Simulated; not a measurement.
## H2Te ··· CS2

The pair of H2Te (SMILES [TeH2], atoms 1–3) and CS2 (SMILES S=C=S, atoms 4–6), both closed shells, in one local arrangement (a lower one may exist), relaxed at PBE0-D4/def2-TZVP:

```
6
angstrom
Te 0.0584 0.7814 -1.7365
H -0.2082 -0.7868 -1.2797
H 0.6759 0.2640 -3.1856
S -1.4273 0.7687 1.7496
C -0.1746 -0.0864 2.0701
S 1.0758 -0.9409 2.3820
```

Basis: def2-TZVPPD, with def2-QZVPPD for the basis limit; cores frozen in the correlated methods. Filled d shells of the heavier atoms are correlated. Core potentials replace the inner electrons of the atoms past krypton. The def2 sets are not built for correlating such inner shells, so the correlated values are less sure here. Extrapolation: Hartree–Fock as exp(−7.88 √X), correlation as X^−2.97. Interaction energies count from these two fragments, frozen as in the pair, with the counterpoise correction; negative means bound.

Problem. What is the interaction energy by CCSD(T) at an estimated basis limit (MP2 extrapolated from triple and quadruple zeta, plus CCSD(T) − MP2 in triple zeta)? (An estimate is asked for; the value comes from the calculation.)

Solution. The calculation gives: -8.3 kJ/mol. Hartree–Fock alone gives 5.4 kJ/mol at the basis limit, so without correlation the pair would not bind at this distance. Plain CCSD(T) in triple zeta gives -5.6 kJ/mol; the step to the limit is large here, so the limit is uncertain. It counts from the two fragments frozen as in the pair.

Problem. Which atoms make the shortest contact between the fragments?

Solution. H2 and C5, 3.42 Å apart.

Basis-set superposition shift (counterpoise-corrected less uncorrected): CCSD(T) 2.7; MP2 2.6; HF 0.2; PBE0-D4 0.1; wB97M-V 0.2 kJ/mol.

The T1 diagnostic stays at or below 0.021.

For scale, one of the runs: CCSD(T)/def2-TZVPPD, 232 basis functions, launched by `dft run in.yaml --threads 4 --pin off --events-out ev --progress --plain --max-ram 9574MiB`. Time: 2.8 min of wall clock on 4 CPU threads of an Arm Neoverse V1; the host was shared. Peak host memory: 4.2 GiB.
